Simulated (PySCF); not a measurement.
**`C([C@H](F)Br)(F)(F)F`, C2HBrF4: shieldings with and without spin–orbit coupling**

Mapped SMILES: `[F:1][C@H:2]([Br:3])[C:4]([F:5])([F:6])[F:7]`. Each H is labelled by its parent atom.

[PySCF 2.14 with density-fitted X2C routines: GIAO shieldings; PBE/pcSseg-1 (x2c-TZVPall-2c with s functions decontracted on Br), gas phase, finite nuclei, structure from PBE0-D3(BJ)/def2-SVP]

Equivalent atoms are averaged.

Isotropic shieldings, SFX2C-1e:
```
   atoms  σ (ppm)
     Br3     1967
      F1    329.2
F5/F6/F7    253.9
      C2     71.9
      C4     48.3
   H(C2)    24.80
```

(1) Give the shieldings of the two-component calculation and the changes.

(2) How much does spin–orbit coupling lower the total energy, and what happens to the HOMO–LUMO gap?

## Answers

(1) 
| atoms | place against the nearest atom past Zn | spin change | σ, full (ppm) |
| --- | --- | --- | --- |
| Br3 | itself | +322 | 2289 |
| F1 | 2 bonds away | +2.7 | 331.9 |
| F5/F6/F7 | 3 bonds away | +1.7 | 255.6 |
| C2 | bonded | +14.5 | 86.4 |
| C4 | 2 bonds away | +2.8 | 51.1 |
| H(C2) | 2 bonds away | -0.05 | 24.74 |

Spin change: spin–orbit X2C less spin-free X2C; at a heavy nucleus it also holds the spin-dependent field terms, which shield all compounds of the element alike (a few ppm at F already). Among H and C the largest spin change is at C2 (bonded): shielded by 14.5 ppm, so its chemical shift falls against a spin-free estimate.

(2) With screened-nuclear spin–orbit coupling the energy falls by 2.1 eV, nearly all of it in the cores of the heavy atoms; the gap goes from 5.64 to 5.56 eV.

Run times: of two timed runs behind this (inputs of 8 atoms), the shorter took 14 s of wall time and the longer 38 s, on one thread of Arm Neoverse V1. The hosts were shared with other jobs.
